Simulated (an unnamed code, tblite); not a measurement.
Cost and result up the ladder for the cluster BeC4 (5 atoms). Total charge 0; singlet. Geometry: PBE0-D4/def2-TZVP.

Cartesian coordinates in Å:
```
Be -0.743 -0.550 0.032
C -0.368 0.242 1.555
C 0.626 0.237 -0.705
C 0.037 -0.486 -1.541
C 0.448 0.557 0.659
```

The unnamed code on 4 threads of Arm Neoverse V1 on a shared host; xTB runs through tblite. Times are rough, summed over both states, and most runs start from the orbitals of an earlier one. No level here is sound enough to serve as a yardstick. The other state is a doublet.

The xTB rows come from tblite. Correlated methods freeze 4 core orbitals. The structure comes from a short search, and lower isomers may exist.

Run but left out: HF/def2-TZVPP (singlet: restricted singlet, unstable towards broken spin symmetry); MP2/def2-TZVPP (charge +1 doublet: ⟨S²⟩ 1.19, where a pure state has 0.75).

Correlated methods converge slowly with the basis.

Raw xTB energies of ions are shifted by several eV.

```csv
level,functions,wall time,vertical IE (eV),remarks
GFN1-xTB,20,–,14.27,–
GFN2-xTB,20,–,14.38,–
PBE-D4/def2-TZVP,143,3.8 s,10.10,–
PBE0-D4/def2-TZVP (with forces),143,4.9 s,10.13,spin-contaminated (⟨S²⟩ 0.88) (+1 doublet)
r2SCAN-D4/def2-TZVP,143,8.7 s,10.02,spin-contaminated (⟨S²⟩ 0.87) (+1 doublet)
CCSD(T)/def2-TZVPP,143,46 s,10.29,"large T1 (0.024) (singlet), restricted SCF unstable (singlet), spin-contaminated (⟨S²⟩ 1.19) (+1 doublet)"
```
